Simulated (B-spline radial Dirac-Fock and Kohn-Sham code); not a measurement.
## Magnetic form factor of the 5d shell of Ds³⁹⁺

System: the Ds³⁹⁺ ion in the configuration [Xe] 4f14 5d3 (predicted ground configuration).

Method: relativistic Hartree-Fock (Dirac-Fock) wave functions, averaged over the configuration. Computed with an atomic code on a B-spline grid. ⟨j_K⟩ is the integral of the 5d radial density with the spherical Bessel function j_K(4πsr), s = sin θ/λ.

```tsv
s (Å⁻¹)	⟨j0⟩	⟨j2⟩	⟨j4⟩
0	1.0000	0.0000	0.0000
0.06	0.9915	0.0034	0.0000
0.07	0.9884	0.0046	0.0000
0.08	0.9849	0.0060	0.0000
0.1	0.9765	0.0094	0.0000
0.12	0.9663	0.0134	0.0001
0.14	0.9543	0.0181	0.0001
0.17	0.9332	0.0264	0.0002
0.2	0.9086	0.0359	0.0005
0.24	0.8706	0.0505	0.0009
0.29	0.8159	0.0710	0.0019
0.35	0.7415	0.0980	0.0039
0.42	0.6465	0.1308	0.0076
0.51	0.5183	0.1712	0.0150
0.61	0.3786	0.2087	0.0272
0.73	0.2294	0.2371	0.0468
0.87	0.0963	0.2427	0.0739
1.05	-0.0005	0.2097	0.1079
1.26	-0.0252	0.1379	0.1330
1.51	0.0089	0.0524	0.1307
```

Radial moments of the shell: ⟨r²⟩ = 0.3225, ⟨r⁴⟩ = 0.1435, ⟨r⁶⟩ = 0.07995 in powers of bohr.
